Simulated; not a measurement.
Species: the niobium ion Nb40+. Configuration: 1s1.

Method: Dirac Kohn-Sham, LB94 model potential, spin-unpolarised, spherical densities, finite nucleus; Fermi nuclear charge, rms radius 4.324 fm; computed with a radial shooting solver on a logarithmic mesh with Libxc functionals.

Energy parts (hartree):
kinetic: 898.11568
electron-nucleus: -1758.29168
Hartree: 13.23088
(The LB94 potential has no energy functional, so no total or exchange-correlation energy is given.)

Orbitals (lengths in bohr, moments of r in powers of bohr; r(max) is where P^2 peaks; r(90%) holds 90 % of the orbital's charge):
\begin{tabular}{lrrrrrr}
orbital & occ. & eigenvalue (hartree) & <r> & r(max) & r(90%) & small-component weight \\ \hline
1s1/2 & 1 & -853.5324 & 0.03555 & 0.02331 & 0.0635 & 2.28e-02 \\
\end{tabular}

The highest occupied level is 1s1/2 at -23226 eV. The electron density at the nucleus is 3.717e+04 e/bohr^3. Summed over all electrons, <r^2> = 0.001699 bohr^2, which gives a Langevin (diamagnetic) susceptibility term of -0.00135 x 10^-6 cm^3/mol. The density falls to 0.001 e/bohr^3 at r = 0.20 bohr. For comparison, the ionisation energy in NIST's Atomic Spectra Database is 23388.9 eV (theoretical). In exact Kohn-Sham theory the highest level is minus the ionisation energy, but local and semilocal functionals leave it too shallow, through self-interaction and a potential that decays too fast; potentials with the right tail come closer.

Beside tabulated values, note that spin-unpolarised runs miss the spin-polarisation part of the exchange energy of open shells.

Run time: the calculation behind this took 0.01 s (wall time) on one thread (processor not recorded).
